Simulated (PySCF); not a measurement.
B(H)2(Me)(HOMe) (C₂H₉BO), SMILES BC.OC (of its parts, which are bonded in the computed structure), neutral, multiplicity 1.

Geometry optimised at PBE-D3(BJ)/def2-SVP. The structure was generated by enumeration; whether it is a known compound was not checked.

Method: TDA-LC-ωPBE/def2-SVPD run with PySCF.

Vertical excitations. 

Computed UV-visible absorptions:
```json
[
 {"state": "S1", "energy (eV)": "7.56", "λ (nm)": "164", "f": "0.011", "main pairs": "HOMO→LUMO 61 %, HOMO−1→LUMO 15 %"},
 {"state": "S2", "energy (eV)": "7.82", "λ (nm)": "159", "f": "0.005", "main pairs": "HOMO−1→LUMO 59 %, HOMO→LUMO 15 %"},
 {"state": "S3", "energy (eV)": "8.61", "λ (nm)": "144", "f": "0.014", "main pairs": "HOMO→LUMO+2 52 %, HOMO→LUMO+1 18 %"},
 {"state": "S4", "energy (eV)": "8.84", "λ (nm)": "140", "f": "0.040", "main pairs": "HOMO−1→LUMO+3 26 %, HOMO−1→LUMO+2 24 %, HOMO−1→LUMO+1 23 %, HOMO−1→LUMO+5 5 %"},
 {"state": "S5", "energy (eV)": "9.02", "λ (nm)": "138", "f": "0.016", "main pairs": "HOMO−2→LUMO 48 %, HOMO−3→LUMO 17 %"},
 {"state": "S6", "energy (eV)": "9.08", "λ (nm)": "137", "f": "0.108", "main pairs": "HOMO→LUMO+3 55 %, HOMO→LUMO+2 16 %"},
 {"state": "S7", "energy (eV)": "9.41", "λ (nm)": "132", "f": "0.084", "main pairs": "HOMO→LUMO+1 28 %, HOMO−1→LUMO+3 15 %, HOMO→LUMO+4 10 %, HOMO→LUMO+2 9 %"},
 {"state": "S8", "energy (eV)": "9.48", "λ (nm)": "131", "f": "0.040", "main pairs": "HOMO−1→LUMO+3 21 %, HOMO→LUMO+1 20 %, HOMO−1→LUMO+1 12 %, HOMO→LUMO+4 10 %"},
 {"state": "S9", "energy (eV)": "9.59", "λ (nm)": "129", "f": "0.040", "main pairs": "HOMO−1→LUMO+2 39 %, HOMO−1→LUMO+1 28 %, HOMO−1→LUMO+4 8 %, HOMO−1→LUMO+3 6 %"},
 {"state": "S10", "energy (eV)": "9.68", "λ (nm)": "128", "f": "0.015", "main pairs": "HOMO→LUMO+4 20 %, HOMO→LUMO+2 11 %, HOMO→LUMO+6 11 %, HOMO→LUMO+3 10 %"},
 {"state": "T1", "energy (eV)": "7.26", "λ (nm)": "171", "f": "0", "main pairs": "HOMO→LUMO 52 %, HOMO−1→LUMO 11 %, HOMO→LUMO+1 10 %"},
 {"state": "T2", "energy (eV)": "7.51", "λ (nm)": "165", "f": "0", "main pairs": "HOMO−1→LUMO 53 %, HOMO→LUMO 8 %"},
 {"state": "T3", "energy (eV)": "8.16", "λ (nm)": "152", "f": "0", "main pairs": "HOMO→LUMO+2 46 %, HOMO→LUMO 11 %, HOMO→LUMO+1 8 %"},
 {"state": "T4", "energy (eV)": "8.40", "λ (nm)": "148", "f": "0", "main pairs": "HOMO−1→LUMO+3 25 %, HOMO−1→LUMO+2 22 %, HOMO−1→LUMO+1 12 %, HOMO−1→LUMO 7 %"}
]
```
Triplets are in the Tamm–Dancoff approximation.
